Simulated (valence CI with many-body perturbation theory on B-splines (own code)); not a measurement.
# Sensitivity of CI+MBPT for Rg XCVII

Calculated by valence CI with perturbative core correlation (CI+MBPT): five valence electrons over a frozen Dirac-Fock core [Ne], a basis of 6 s, 6 p, 5 d, 3 f, 1 g functions for each j, with the one-electron correlation potential Σ1 (screened to all orders), the two-electron term Σ2, the three-electron term Σ3, Breit, model QED; selected single and double excitations, second order for the rest (own B-spline code, finite nucleus).

The last digits are not significant, and no measured levels were compared; by estimate large intervals hold to a few tenths of a per cent, small ones and those within an open d or f shell to about a per cent. Among the levels kept, up to 670 cm⁻¹ of a level comes from second order outside the variational space, and about a tenth of that is noise between levels of different J, which matters for small intervals. The start configuration was taken from a lighter ion of the sequence.

The reference run has the lowest level (3s^2 3p1/2^2 3p3/2) J=3/2 and an ionisation energy of 15790.2 eV. Its largest variational space holds 10000 state functions.

Levels are named by their leading jj configuration (3d3/2^4 stands for four electrons in 3d with j = 3/2), which in mixed levels can hold well under half, so a name can repeat and another be missing. Letters in brackets count levels of one name in rising energy.

Changed runs:
A. natural orbitals for correlation on → off; Breit term on → off
B. three-electron term on → off
C. highest l in the core sums 6 → 7; scale of Σ1 1 → 0; scale of Σ2 1 → 0; three-electron term on → off
D. logarithmic knot step 0.27 → 0.8 (bad on purpose)

Excitation energies of the reference run in cm⁻¹, and shifts in cm⁻¹:

| Level | Reference | A | B | C | D |
| --- | --- | --- | --- | --- | --- |
| (3s^2 3p1/2^2 3d3/2) J=3/2 | 3156540 | -4516 | +3091 | +9914 | -123 |
| (3s^2 3p1/2^2 3d5/2) J=5/2 | 7560360 | +77888 | +4374 | +9087 | -130 |
| (3s^2 3p1/2 3p3/2^2) J=3/2 | 22659500 | +253006 | +434 | -10645 | +2193 |
| (3s^2 3p1/2 3p3/2^2) J=5/2 | 22788400 | +272614 | +786 | -9884 | +2173 |
| (3s^2 3p1/2 3p3/2^2) J=1/2 | 23011600 | +246472 | +1013 | -9310 | +2161 |
| (3s 3p1/2^2 3p3/2^2) J=5/2 | 25378500 | +110987 | -906 | -5733 | -1260 |
| (3s^2 3p1/2 3p3/2 3d3/2) J=3/2 [a] | 25642400 |  | +1134 | -3211 | +676 |
| (3s^2 3p1/2 3p3/2 3d3/2) J=5/2 [a] | 25737400 | +269757 | +2690 | -1787 | +1958 |
| (3s^2 3p1/2 3p3/2 3d3/2) J=1/2 [a] | 25751700 |  | +916 | -3679 | +361 |
| (3s^2 3p1/2 3p3/2 3d3/2) J=1/2 [b] | 25824900 | +227088 | +1828 | -1902 | +942 |
| (3s^2 3p1/2 3p3/2 3d3/2) J=3/2 [b] | 25839100 | +231944 | +2160 | -1252 | +1166 |
| (3s^2 3p1/2 3p3/2 3d3/2) J=7/2 | 25879300 | +293885 | +3150 | -1347 | +2055 |
| Ionisation energy (eV) | 15790.2 | +17.7 | +0.8 | -0.6 | -0.027 |

A blank means that the level has no clear partner in that run.

Run times: 5 timed runs behind this took 22 to 26 s of wall time each (median 24 s), on one thread of Arm Neoverse N1. The hosts were shared with other jobs.
